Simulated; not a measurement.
C5HF8InO2, SMILES `FC(F)(F)C1=CC(C(F)(F)F)=[O+][In-]([F])([F])[O]1`, relaxed with RKS PBE0-D4/def2-TZVP in the Gaussian-basis code of the program from a PBE-D4/def2-SVP geometry. The force threshold is 0.005 eV/Å; the program also tests the step.

The species carries charge 0 and has multiplicity 1. In: def2 effective core potential.

Start:

```xyz
17

F     0.285   -3.221    1.206
C     1.161   -2.356    0.661
F     1.887   -3.004   -0.263
F     1.991   -1.924    1.632
C     0.383   -1.191    0.002
C     0.460    0.083    0.592
C    -0.237    1.220    0.146
C    -0.097    2.533    0.955
F     0.882    2.455    1.879
F     0.175    3.556    0.130
F    -1.259    2.786    1.589
O    -1.022    1.340   -0.853
In   -1.506   -0.253   -2.237
F    -0.546    0.092   -3.909
F    -3.382   -0.751   -1.979
O    -0.277   -1.561   -1.025
H     1.101    0.196    1.473
```

| step | energy (eV) | largest force (eV/Å) | largest move (Å) |
| --- | --- | --- | --- |
| 1 | -36189.6707 | 0.855 | 0.000 |
| 2 | -36189.8173 | 0.295 | 0.067 |
| 3 | -36189.8288 | 0.029 | 0.018 |
| 4 | -36189.8294 | 0.017 | 0.011 |
| 5 | -36189.8297 | 0.011 | 0.015 |
| 6 | -36189.8299 | 0.008 | 0.009 |
| 7 | -36189.8303 | 0.071 | 0.061 |
| 8 | -36189.8306 | 0.042 | 0.006 |
| 9 | -36189.8312 | 0.004 | 0.026 |
| 10 | -36189.8315 | 0.066 | 0.069 |
| 11 | -36189.8318 | 0.030 | 0.007 |
| 12 | -36189.8319 | 0.002 | 0.012 |
| 13 | -36189.8321 | 0.014 | 0.033 |
| 14 | -36189.8321 | 0.023 | 0.031 |
| 15 | -36189.8321 | 0.008 | 0.001 |
| 16 | -36189.8321 | 0.001 | 0.003 |
| 17 | -36189.8322 | 0.003 | 0.007 |

End:

```xyz
17

F     0.346   -3.315    0.981
C     1.174   -2.337    0.631
F     2.031   -2.807   -0.269
F     1.861   -1.966    1.709
C     0.371   -1.173    0.021
C     0.441    0.076    0.627
C    -0.241    1.196    0.165
C    -0.080    2.525    0.926
F     0.731    2.412    1.974
F     0.418    3.448    0.110
F    -1.267    2.936    1.359
O    -1.006    1.299   -0.828
In   -1.514   -0.260   -2.155
F    -0.688    0.056   -3.863
F    -3.355   -0.751   -1.893
O    -0.279   -1.520   -0.999
H     1.058    0.182    1.505
```

Hardware: 11 threads of an AMD EPYC 7R13 on a shared host and a whole NVIDIA H100 80 GB. Wall time 37 s, peak host memory 1.5 GiB.
